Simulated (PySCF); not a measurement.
## A single-point calculation

[Pb(CH3)3]− (singlet). PySCF 2.14.0, RKS CAM-B3LYP, Pb def2-SVP with ECP60, C def2-SVP, H def2-SVP; non-relativistic Hamiltonian with scalar-relativistic core potentials where named; density fitting; no spin-orbit coupling. Purpose: singlet excitations, Tamm-Dancoff CAM-B3LYP.

```python
mol = gto.M(atom='''
Pb    -0.00000    -0.00000     0.69757
C      1.99072     0.00000    -0.64871
H      1.71190     0.00000    -1.72506
H      2.61083     0.90085    -0.44400
H      2.61083    -0.90085    -0.44400
C     -0.99536     1.72401    -0.64871
H     -0.85595     1.48255    -1.72506
H     -2.08558     1.81062    -0.44400
H     -0.52526     2.71147    -0.44400
C     -0.99536    -1.72401    -0.64871
H     -0.85595    -1.48255    -1.72506
H     -0.52525    -2.71147    -0.44400
H     -2.08557    -1.81062    -0.44400''',
    basis={'Pb': 'def2-SVP', 'C': 'def2-SVP', 'H': 'def2-SVP'},
    ecp={'Pb': 'def2-SVP'},
    charge=-1, spin=0)
mf = dft.RKS(mol, xc='CAMB3LYP')
mf.grids.atom_grid = (50, 194)
mf = mf.density_fit()  # fitting sets: Pb def2-universal-JKFIT, C def2-universal-JKFIT, H def2-universal-JKFIT
mf.conv_tol = 1e-08; mf.max_cycle = 55
mf.kernel(dm0)  # dm0: converged density of the relaxed state
td = mf.TDA(); td.nstates = 8; td.kernel()
```

Run from Python with OMP_NUM_THREADS=2; the lines above give its settings. Where DIIS fails, smearing, a level shift and second-order steps follow.
It took 56 s on 2 threads of Arm Neoverse V2 (shared host), from an already converged density.

Task: Where do the frontier levels lie, over both spins?

Result: HOMO -1.50 eV, LUMO 6.24 eV. 

Task: What are the Mulliken charges and spins?

Result: 
```
atom  charge (e)  spin (e)
 Pb1       0.138     0.000
  C2      -0.294     0.000
  H3      -0.016     0.000
  H4      -0.034     0.000
  H5      -0.034     0.000
  C6      -0.295     0.000
  H7      -0.016     0.000
  H8      -0.034     0.000
  H9      -0.034     0.000
 C10      -0.295     0.000
 H11      -0.016     0.000
 H12      -0.034     0.000
 H13      -0.034     0.000
```

Task: Which singlet excitations follow (Tamm-Dancoff, 8 states)?

Result: 
```csv
state,eV,oscillator strength
1,4.96,0.1801
2,4.96,0.1801
3,5.68,0.0555
4,5.93,0.0798
5,5.95,0.0000
6,6.12,0.1309
7,6.12,0.1309
8,6.69,0.5106
```
For an anion in a basis without diffuse functions, states above the detachment energy aren't bound: they are resonances at best, or continuum confined by the basis.

The geometry was relaxed with PBE (Pb def2-SVP with ECP60, C def2-SVP, H def2-SVP).
